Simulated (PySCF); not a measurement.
# A survey of 29Si NMR shifts

PySCF 2.14.0 with density-fitted response routines calculation with PBE0/pcSseg-1 with gauge-including orbitals and GFN2-xTB structure; non-relativistic, no solvent, averaged over atoms made equivalent by symmetry, fast rotation or ring inversion, one conformer.

Shieldings were converted by a linear fit to measured shifts: 29Si: δ = 279.94 − 0.822σ (rms 8.9 ppm, 72 shifts, 25.8 ppm with the 6 outliers that the fit left out vs TMS, solution or neat liquid). A few per cent of atoms miss by over 2 rms, more outside the fitted compound classes.

(1) Give the 29Si shifts of `[SiH3][SiH2][Si@@H]([SiH3])[SiH2]Cl`, `CN(C)C(=O)C[SiH](N)N`, `CN1C[Si@@H](Cl)C[SiH2]1`, `CCCC([SiH3])[SiH3]`, `O=CO[SiH2]CC(F)=C(F)F`.

(2) Order these by 29Si shift, lowest first.
A. CC(=O)O[C@@]([SiH3])(C#N)C=O
B. C=N[Si@](Cl)(C#CC)N(C)C
C. C/C=C(/C#N)O[SiH2]OC=O
D. O=C=C(Cl)C(Cl)(Cl)[SiH2]Cl

Answers

(1) 
```csv
compound,environment,δ (ppm)
[SiH3:1][SiH2:2][Si@@H:3]([SiH3:4])[SiH2:5][Cl:6],"Si5: silicon bonded to Cl, Si, 2 H",-27.9
[SiH3:1][SiH2:2][Si@@H:3]([SiH3:4])[SiH2:5][Cl:6],"Si4: silicon bonded to Si, 3 H",-97.5
[SiH3:1][SiH2:2][Si@@H:3]([SiH3:4])[SiH2:5][Cl:6],"Si1: silicon bonded to Si, 3 H",-100.1
[SiH3:1][SiH2:2][Si@@H:3]([SiH3:4])[SiH2:5][Cl:6],"Si2: silicon bonded to 2 Si, 2 H",-109.6
[SiH3:1][SiH2:2][Si@@H:3]([SiH3:4])[SiH2:5][Cl:6],"Si3: silicon bonded to 3 Si, H",-113.9
CN(C)C(=O)C[SiH](N)N,"silicon bonded to C, 2 N, H",-30.2
[CH3:1][N:2]1[CH2:3][Si@@H:4]([Cl:5])[CH2:6][SiH2:7]1,"Si4: silicon bonded to 2 C, Cl, H, in a 5-membered ring",7.1
[CH3:1][N:2]1[CH2:3][Si@@H:4]([Cl:5])[CH2:6][SiH2:7]1,"Si7: silicon bonded to C, N, 2 H, in a 5-membered ring",-25.3
CCCC([SiH3])[SiH3],"silicon bonded to C, 3 H (×2)",-61.6
O=CO[SiH2]CC(F)=C(F)F,"silicon bonded to C, O, 2 H",-23.1
```

(2) A (-66.1 ppm, silicon bonded to C, 3 H), B (-43.5 ppm, silicon bonded to C, Cl, 2 N), C (-32.7 ppm, silicon bonded to 2 O, 2 H), D (-21.0 ppm, silicon bonded to C, Cl, 2 H).

Run times: 9 timed runs behind this (PBE0/pcSseg-1 NMR shielding; inputs of 11 to 22 atoms) took 31 s to 1.8 min of wall time each (median 71 s), on one thread of various Arm Neoverse processors. The hosts were shared, so the times are rough.
